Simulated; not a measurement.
Th2+, configuration [Rn] 5f1 6d1. Calculated with a radial shooting solver on a logarithmic mesh with Libxc functionals: Dirac Kohn-Sham, PBE, spin-unpolarised, spherical densities, point nucleus; open shells are shared between the two j in proportion to 2j + 1; speed of light set to 1370.36 atomic units (10 times the physical value, a model run).

Normalised radial functions P(r) = r R(r) (large component), r in bohr:

r	6p1/2	6p3/2	6d5/2
0.0006503	0.0003	0.0003	0.0000
0.000757	0.0004	0.0004	0.0000
0.0008884	0.0006	0.0006	0.0000
0.001034	0.0008	0.0007	0.0000
0.001204	0.0010	0.0010	0.0000
0.001402	0.0014	0.0013	0.0000
0.001645	0.0019	0.0018	0.0000
0.001915	0.0025	0.0024	0.0000
0.002229	0.0033	0.0033	0.0000
0.002595	0.0044	0.0044	0.0000
0.003021	0.0059	0.0058	0.0001
0.003545	0.0079	0.0078	0.0001
0.004128	0.0104	0.0103	0.0002
0.004805	0.0136	0.0135	0.0003
0.005594	0.0178	0.0176	0.0005
0.006564	0.0234	0.0232	0.0007
0.007642	0.0301	0.0299	0.0011
0.008897	0.0384	0.0382	0.0017
0.01036	0.0486	0.0483	0.0025
0.01206	0.0607	0.0604	0.0038
0.01415	0.0755	0.0752	0.0057
0.01647	0.0913	0.0910	0.0084
0.01918	0.1081	0.1078	0.0122
0.02232	0.1247	0.1244	0.0176
0.0262	0.1400	0.1398	0.0253
0.0305	0.1497	0.1496	0.0352
0.03551	0.1513	0.1513	0.0479
0.04133	0.1412	0.1413	0.0636
0.04812	0.1158	0.1160	0.0820
0.05647	0.0703	0.0708	0.1031
0.06574	0.0102	0.0107	0.1226
0.07653	-0.0612	-0.0606	0.1380
0.08909	-0.1331	-0.1325	0.1448
0.1046	-0.1918	-0.1914	0.1366
0.1217	-0.2124	-0.2123	0.1093
0.1417	-0.1830	-0.1832	0.0607
0.165	-0.0987	-0.0993	-0.0064
0.192	0.0283	0.0275	-0.0830
0.2254	0.1736	0.1727	-0.1566
0.2623	0.2753	0.2748	-0.1994
0.3054	0.2970	0.2969	-0.1977
0.3556	0.2146	0.2152	-0.1423
0.4172	0.0286	0.0297	-0.0317
0.4857	-0.1902	-0.1890	0.1008
0.5655	-0.3743	-0.3733	0.2263
0.6583	-0.4512	-0.4509	0.3086
0.7664	-0.3782	-0.3788	0.3182
0.8994	-0.1467	-0.1481	0.2369
1.047	0.1624	0.1605	0.0832
1.219	0.4757	0.4738	-0.1160
1.419	0.7177	0.7162	-0.3240
1.665	0.8434	0.8427	-0.5132
1.939	0.8295	0.8296	-0.6346
2.257	0.7117	0.7123	-0.6837
2.627	0.5381	0.5390	-0.6612
3.058	0.3592	0.3601	-0.5819
3.589	0.2043	0.2050	-0.4621
4.178	0.1037	0.1041	-0.3375
4.864	0.0449	0.0452	-0.2217
5.663	0.0162	0.0163	-0.1288
6.645	0.0044	0.0044	-0.0622
7.736	0.0010	0.0010	-0.0263
9.006	0.0002	0.0002	-0.0092

6p1/2: eigenvalue -32.640 eV, 4 radial nodes at r = 0.0673, 0.186, 0.426, 0.969 bohr, <r> = 1.96 bohr, 90 % of the charge inside 2.81 bohr. 6p3/2: eigenvalue -32.587 eV, 4 radial nodes at r = 0.0673, 0.186, 0.426, 0.970 bohr, <r> = 1.97 bohr, 90 % of the charge inside 2.82 bohr. 6d5/2: eigenvalue -14.605 eV, 3 radial nodes at r = 0.163, 0.433, 1.12 bohr, <r> = 2.75 bohr, 90 % of the charge inside 4.08 bohr.

Run time: the run behind this took 0.3 s (wall time) on one thread (processor not recorded).
